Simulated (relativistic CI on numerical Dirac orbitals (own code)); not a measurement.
## Sensitivity of the levels of Np5+ to α

Method of calculation: Dirac-Coulomb-Breit CI, separate exchange-only KLI orbitals for each configuration, valence Slater integrals scaled by 0.85, P86 correlation energy added to each configuration, derivatives by finite differences, QED left out (own radial code, finite nucleus).

Configurations in the expansion (outside the closed core [Xe] 4f14 5d10 6s2): 5f²6p⁶, 5f6p⁶6d, 6p⁶6d², 5f6p⁶7s, 5f³6p⁵, 5f6p⁶7p, 6p⁶6d7s, 5f6p⁶7d. Levels of other configurations are missing.

With x = (α/α₀)² − 1 an excitation energy changes as ω = ω₀ + qx; K = 2q/ω₀ is the relative enhancement. Terms are leading LS components, so labels can repeat.

Lowest level 5f²6p⁶ ³H4.

```
     Level  ω₀ (cm⁻¹)  q (cm⁻¹)       K
5f²6p⁶ ³F2     4899.0     201.8  0.0824
5f²6p⁶ ³H5     7283.7      5653    1.55
5f²6p⁶ ³F3    10565.3      5260   0.996
5f²6p⁶ ³F4    10895.0      5034   0.924
5f²6p⁶ ³H6    13589.6      9382    1.38
5f²6p⁶ ¹D2    19365.1      4094   0.423
5f²6p⁶ ³F4    19388.6     10920    1.13
5f²6p⁶ ³P0    20077.0     663.6  0.0661
5f²6p⁶ ³P1    23197.4      4230   0.365
5f²6p⁶ ¹I6    25606.7      6282   0.491
5f²6p⁶ ³P2    28934.9      9482   0.655
5f²6p⁶ ¹S0    52735.3      4317   0.164
5f³6p⁵ ⁵H3   101562.4     58810    1.16
```

At this charge configurations can still be misplaced by up to about 7 % of their energy. Levels and lines within the n = 5 or 6 shells can be off by up to 10 % or somewhat more, and those that change n by about 2 %, since core polarisation is missing. Levels that differ in their count of f electrons can be misplaced by several ten thousand cm⁻¹, since the correlation energy of f electrons is missing or only estimated; rates across such gaps can be off by orders of magnitude.
